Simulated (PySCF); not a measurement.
Some computed properties have been withheld. Give your best values.

Pd(PH3)2(CO)2, C2H6O2P2Pd (singlet state).
SMILES: `[O+]#[C-]->[Pd](<-[PH3])(<-[PH3])<-[C-]#[O+]`

```json
{"property": "rotational constants A, B, C", "level": "PBE0-D3(BJ)/def2-SVP", "value": "0.969, 0.916, 0.890 GHz"}
{"property": "dipole moment", "level": "CAM-B3LYP/def2-SVPD", "value": "3.36 D"}
{"property": "HOMO energy", "level": "CAM-B3LYP/def2-SVPD", "value": "-7.59 eV"}
{"property": "LUMO energy", "level": "CAM-B3LYP/def2-SVPD", "value": "0.23 eV"}
{"property": "lowest singlet excitation", "level": "TDDFT CAM-B3LYP/def2-SVPD", "value": "4.42 eV (280 nm, f = 0.026)"}
{"property": "strongest line among the 10 lowest singlet transitions", "level": "TDDFT CAM-B3LYP/def2-SVPD", "value": "?"}
{"property": "lowest triplet excitation (Tamm–Dancoff)", "level": "TDA CAM-B3LYP/def2-SVPD", "value": "4.02 eV"}
{"property": "static isotropic polarisability", "level": "CAM-B3LYP/def2-SVPD", "value": "?"}
{"property": "vertical ionisation energy", "level": "ΔSCF CAM-B3LYP/def2-SVPD", "value": "7.94 eV"}
{"property": "13C chemical shifts (computed TMS as zero) by class", "level": "GIAO PBE0/pcSseg-1 (def2-TZVP on Pd)", "value": "?"}
{"property": "1H chemical shifts (computed TMS as zero) by class", "level": "GIAO PBE0/pcSseg-1 (def2-TZVP on Pd)", "value": "?"}
```

The electronic properties come from PySCF, for the isolated species, density fitting. Isolated species at its PBE0-D3(BJ)/def2-SVP geometry, gas phase. Atoms past krypton carry effective core potentials; spin–orbit coupling is left out. Atoms bound to Pd lack the heavy atom's spin–orbit term in their shielding, so their NMR values are less reliable. NMR classes are plain means over equivalent atoms (diastereotopic ones count apart unless rotation or inversion swaps them), as if these changed places fast; in this geometry the members of some classes differ.

**Question.** Give the 1H chemical shifts (computed TMS as zero) by class.

**Answer.** 3.09 (6 H) ppm.

**Question.** The static isotropic polarisability?

**Answer.** 124.4 au.

**Question.** What are the 13C chemical shifts (computed TMS as zero) by class?

**Answer.** 205.2 (2 C) ppm.

**Question.** What is the strongest line among the 10 lowest singlet transitions?

**Answer.** S6 at 5.09 eV (243 nm, f = 0.115).

In atomic units the dipole is 1.32 e·bohr (1 au = 2.5417 D). The polarisability is 18.44 Å³ as a volume (1 au = 0.148185 Å³). The principal polarisabilities are 123.7, 124.6 and 125.0 au; their mean is the isotropic value. The rotational constants make it an asymmetric top with κ = (2B − A − C)/(A − C) = -0.3, nearer the prolate limit (−1). The 10 singlets span 4.42 to 5.54 eV, and their oscillator strengths add up to 0.27.

Wall times with 13 atoms in the input: PBE0/pcSseg-1 Pd:def2-TZVP NMR shielding, 2.4 min; PBE0-D3(BJ)/def2-SVP geometry optimisation, 9.2 min; TDDFT CAM-B3LYP/def2-SVPD, 14 min. They ran on one thread of Intel Xeon at 2.5 GHz. Each time covers all that its run computed. The hosts were shared with other jobs, which can slow a run.
